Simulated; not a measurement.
Reactions of CH$_{2}$BBrFN (`C=NB(F)Br`).

Isolated molecules relaxed with PBE0-D4/def2-TZVP; ΔE leaves out vibrations. CBS: MP2 limit from def2 TZ/QZ plus the TZ coupled-cluster correction, frozen cores. This one scheme is used for every species. Double bonds are as drawn, so ΔE can hold a change between cis and trans. Functionals use def2-TZVPP. Elements past krypton have def2 core potentials. For Br, Ge, I, Sb outer-core shells are correlated without core-valence functions, which leaves a few kJ/mol of doubt a bond. Scalar relativity is left out up to krypton. One conformer a species, not always the lowest.

| reaction | ωB97M-V (kJ/mol) | PBE0-D4 (kJ/mol) | HF/CBS(def2) (kJ/mol) | CCSD(T)/CBS(def2) (kJ/mol) |
| --- | --- | --- | --- | --- |
| `C=NB(F)Br` + `N=C(O)Cl` → `FB(Cl)Br` + `C=NC(=N)O` | -35 | -32 | -43 | -39 |
| `C=NB(F)Br` + `O/C=C\I` → `C=NB(O)F` + `Br/C=C/I` | -38 | -31 | -52 | -44 |
| `C=NB(F)Br` + `CCCO` → `OCB(F)Br` + `C=NCC` | 87 | 88 | 96 | 86 |
| `C=NB(F)Br` + `CC(C)=CF` → `C=NB(F)F` + `CC(C)=CBr` | -86 | -83 | -93 | -93 |
| `C=NB(F)Br` + `[OH][SbH2]` → `OB(F)Br` + `C=[N][SbH2]` | -48 | -46 | -49 | -49 |
| `C=NB(F)Br` + `COC(C)(F)F` → `COB(F)Br` + `C=NC(C)(F)F` | -62 | -58 | -65 | -67 |
| `C=NB(F)Br` + `C[O][Al]([OH])[SiH3]` → `C=NB(F)[SiH3]` + `C[O][Al]([OH])[Br]` | -68 | -61 | -74 | -66 |
| `C=NB(F)Br` + CH₃OH → `COB(F)Br` + `C=N` | -67 | -59 | -72 | -68 |
| `C=NB(F)Br` + ethylene → `C=NBF` + `C=CBr` | 119 | 117 | 126 | 121 |
| `C=NB(F)Br` + `O[SiH2][GeH3]` → `O[SiH2]B(F)Br` + `C=[N][GeH3]` | 111 | 116 | 106 | 104 |

Largest T1 diagnostic: 0.015, for `C=NC(=N)O`.

Wall-clock times of runs on species here (4 to 12 atoms): PBE0-D4/def2-TZVPP single point (30 runs), 0.5 to 7.5 s each; wB97M-V/def2-TZVPP single point (30 runs), 2 to 33 s each; PBE0-D4/def2-TZVP relaxation (30 runs), 2.9 s to 1.8 min each; PBE0-D4/def2-TZVP vibrational analysis (25 runs), 11 s to 7.5 min each. They ran on 2 to 4 threads of various AMD EPYC, Arm Neoverse and Intel Xeon processors (where recorded). Some hosts were shared, and the program was a development build.
